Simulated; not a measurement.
Reactions of C₂H₇NOSi (`C[Si]1(N)CO1`).

Gas-phase electronic energies from the program, PBE0-D4/def2-TZVP geometries. CCSD(T)/CBS is the MP2 limit (def2-TZVPP, def2-QZVPP) plus CCSD(T) − MP2 in def2-TZVPP, frozen cores. This one scheme is used for every species, atoms too. For atomizations the MP2-based limit and the directly extrapolated one differ by several kJ/mol either way, and by 10 to 25 for some Ge, Se and Sn compounds, so smaller differences from it don't rank the levels. Open shells (•) are unrestricted, without spin–orbit coupling. Spin–orbit coupling would lower the free atoms: a little for C, O, Si. Bonds to Se are less sure, by a few kJ/mol each and by 10 to 20 or more in all where they break to atoms, as the def2 sets lack core-valence functions. Scalar relativity is left out up to krypton. One conformer a species, not always the lowest.

| reaction | MP2/CBS(def2) (kJ/mol) |
| --- | --- |
| `C[Si]1(N)CO1` → `CN(C)[Si]O` | 23 |
| `C[Si]1(N)CO1` + HCl → `N[Si]1(Cl)CO1` + CH₄ | -106 |
| `C[Si]1(N)CO1` → 2 C• + 7 H• + N• + O• + Si• | 4658 |
| `C[Si]1(N)CO1` + H–F → `N[Si]1(F)CO1` + CH₄ | -141 |
| `C[Si]1(N)CO1` + H₂S → `C[Si]1(S)CO1` + NH₃ | -5 |
| `C[Si]1(N)CO1` → `OC1C[SiH2]N1` | 118 |
| `C[Si]1(N)CO1` → `C/C(O)=N\[SiH3]` | 80 |
| `C[Si]1(N)CO1` + `SBS` → `C[Si]1(S)CO1` + `NBS` | -37 |
| `C[Si]1(N)CO1` → `NC1([SiH3])CO1` | 269 |
| `C[Si]1(N)CO1` + H₂Se → `C[Si]1([SeH])CO1` + NH₃ | -10 |

Give the CCSD(T)/CBS values in the same order. (An estimate is asked.)

The program gave: 13, -101, 4581, -142, -1, 113, 70, -37, 259, -5 kJ/mol.

Largest T1 diagnostic: 0.014, for `SBS`.

Wall times of runs on species here (2 to 12 atoms): PBE0-D4/def2-TZVPP single point (17 runs), 0.15 to 16 s each; MP2/def2-QZVPP single point (11 runs), 9.5 to 67 s each; PBE0-D4/def2-TZVP relaxation (17 runs), 0.6 s to 2.5 min each; PBE0-D4/def2-TZVP vibrational analysis (13 runs), 1.2 s to 3.2 min each. They ran on 2 to 4 threads of various AMD EPYC, Arm Neoverse and Intel Xeon processors (where recorded). Some hosts were shared, so the times are rough. The program was a development build.
